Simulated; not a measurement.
A set of 12 reactions (redistribution), with CCSD(T)/CBS values in kJ/mol:

```csv
reaction,ΔE
`CBC(F)S` + `CS[Si]O` → `OBC(F)S` + `C[Si]SC`,-5.5
`O[SiH](O)O[SiH](F)F` + `CO[SiH](C)N` → `O[SiH2]O[SiH](F)F` + `CO[Si](C)(N)O`,4.2
`BC[SiH2][NH][AlH2]` + `FB1CN1` → `BB1CN1` + `FC[SiH2][NH][AlH2]`,219.9
`C[S][SnH2][S]C` + `[F][Zr]([F])([Cl])[Cl]` → `C[S][SnH2][Cl]` + `C[S][Zr]([F])([F])[Cl]`,34.4
`[OH][Hf]([Cl])([Cl])[I]` + `[OH][K]` → `[OH][Hf]([OH])([Cl])[Cl]` + `[K][I]`,-163.8
`Cl[SiH2]S[SiH2]Cl` + `CC[Se]C` → `C[Se][SiH2]Cl` + `CCS[SiH2]Cl`,7.3
`[GeH3][GeH3]` + `NC([SiH3])=S` → `[SiH3][C](=S)[GeH3]` + `[NH2][GeH3]`,67.0
`O[SiH](O)O[SiH](F)F` + `O[CH2][GeH3]` → `OC[SiH](F)F` + `O[SiH](O)[O][GeH3]`,93.4
`Cl[SiH2][SiH2][GeH3]` + `[SH][SnH2][Cl]` → `S[SiH2][SiH2][GeH3]` + `[Cl][SnH2][Cl]`,8.5
`[OH][Hf]([Cl])([Cl])[I]` + `[Cl][SnH2][SeH]` → `[OH][Hf]([Cl])([Cl])[SeH]` + `[Cl][SnH2][I]`,19.3
`OP[SiH2][GaH2]` + `CC[SiH2]C#N` → `N#C[SiH2][GaH2]` + `CC[SiH2]PO`,43.1
`[CH3][Mg][O][SiH3]` + `[OH][Sc]([F])[Cl]` → `[CH3][Mg][OH]` + `[F][Sc]([Cl])[O][SiH3]`,14.4
```

Computed with an electronic-structure code on PBE0-D4/def2-TZVP structures; ΔE is electronic, products minus reactants. CCSD(T)/CBS is the MP2 limit (def2-TZVPP, def2-QZVPP) plus CCSD(T) − MP2 in def2-TZVPP, frozen cores. This one scheme is used for every species. DFT in def2-TZVPP. B3LYP here is the variant with VWN-RPA as its local correlation; programs differ in this. Elements past krypton have def2 core potentials. For Ga, Ge, Hf, I, K, Mg, Sc, Se, Sn, Zr outer-core shells are correlated without core-valence functions, which leaves a few kJ/mol of doubt a bond. Scalar relativity is left out up to krypton. One conformer a species, not always the lowest. Close contacts that the SMILES don't draw, and that count in the energies: S···B 2.17 Å in `CBC(F)S`; Al···F 2.01 Å in `FC[SiH2][NH][AlH2]`; H···Zr 2.61 Å in `C[S][Zr]([F])([F])[Cl]`; Ga···O 2.19 Å in `OP[SiH2][GaH2]`.

(1) Give the mean, mean absolute and largest difference (level minus CCSD(T)/CBS, kJ/mol) for: ωB97X-V, ωB97M-V, PBE, r2SCAN, PBE0, B3LYP, HF/def2-TZVPP, MP2/def2-TZVPP, SCS-MP2/def2-TZVPP, CCSD(T)/def2-TZVPP, MP2/def2-QZVPP, SCS-MP2/def2-QZVPP, HF/CBS(def2), CCSD/CBS(def2). (Best estimate.)

The largest T1 diagnostic in the set is 0.018, for `NC([SiH3])=S` (customary mark 0.02).

CCSD(T)/CBS is a level of theory with its own doubt, and the functionals carry their triple-zeta basis error, so these figures describe this set and don't rank the functionals.

Answers

(1) The calculation gave: 
```json
{"level": "ωB97X-V", "mean": "-2.2", "mean absolute": "5.4", "largest": "-21.4"}
{"level": "ωB97M-V", "mean": "-0.3", "mean absolute": "4.1", "largest": "-18.7"}
{"level": "PBE", "mean": "0.8", "mean absolute": "6.8", "largest": "36.9"}
{"level": "r2SCAN", "mean": "0.8", "mean absolute": "6.1", "largest": "31.8"}
{"level": "PBE0", "mean": "0.4", "mean absolute": "6.3", "largest": "33.3"}
{"level": "B3LYP", "mean": "-1.2", "mean absolute": "5.8", "largest": "25.5"}
{"level": "HF/def2-TZVPP", "mean": "-6.4", "mean absolute": "9.9", "largest": "-61.1"}
{"level": "MP2/def2-TZVPP", "mean": "2.5", "mean absolute": "4.2", "largest": "16.0"}
{"level": "SCS-MP2/def2-TZVPP", "mean": "-0.3", "mean absolute": "4.1", "largest": "-10.2"}
{"level": "CCSD(T)/def2-TZVPP", "mean": "-0.7", "mean absolute": "2.9", "largest": "-13.7"}
{"level": "MP2/def2-QZVPP", "mean": "3.0", "mean absolute": "3.5", "largest": "14.7"}
{"level": "SCS-MP2/def2-QZVPP", "mean": "0.1", "mean absolute": "2.7", "largest": "-8.6"}
{"level": "HF/CBS(def2)", "mean": "-6.0", "mean absolute": "9.4", "largest": "-53.8"}
{"level": "CCSD/CBS(def2)", "mean": "-0.9", "mean absolute": "1.7", "largest": "-8.0"}
```

Wall-clock times of runs on species here (2 to 15 atoms): PBE0-D4/def2-TZVPP single point (46 runs), 0.7 to 8 s each on 2 to 4 threads, plus one NVIDIA H100 GPU for 5 of the runs; wB97X-V/def2-TZVPP single point (46 runs), 2.2 to 17 s each on 2 to 4 threads, plus one NVIDIA H100 GPU for 5 of the runs; wB97M-V/def2-TZVPP single point (46 runs), 2.8 to 24 s each on 2 to 4 threads, plus one NVIDIA H100 GPU for 5 of the runs; CCSD(T)/def2-QZVPP single point (6 runs), 6.5 s to 4 min each on 2 threads, plus one NVIDIA H100 GPU for 5 of the runs; PBE0-D4/def2-TZVP relaxation (46 runs), 4.8 s to 2.6 min each on 2 to 4 threads, plus one NVIDIA H100 GPU for 11 of the runs; PBE0-D4/def2-TZVP vibrational analysis (28 runs), 11 s to 5.9 min each on 2 to 4 threads, plus one NVIDIA H100 GPU for 4 of the runs. They ran on various AMD EPYC, Arm Neoverse and Intel Xeon processors (where recorded). Some hosts and some GPUs were shared with other jobs. The program was a development build.
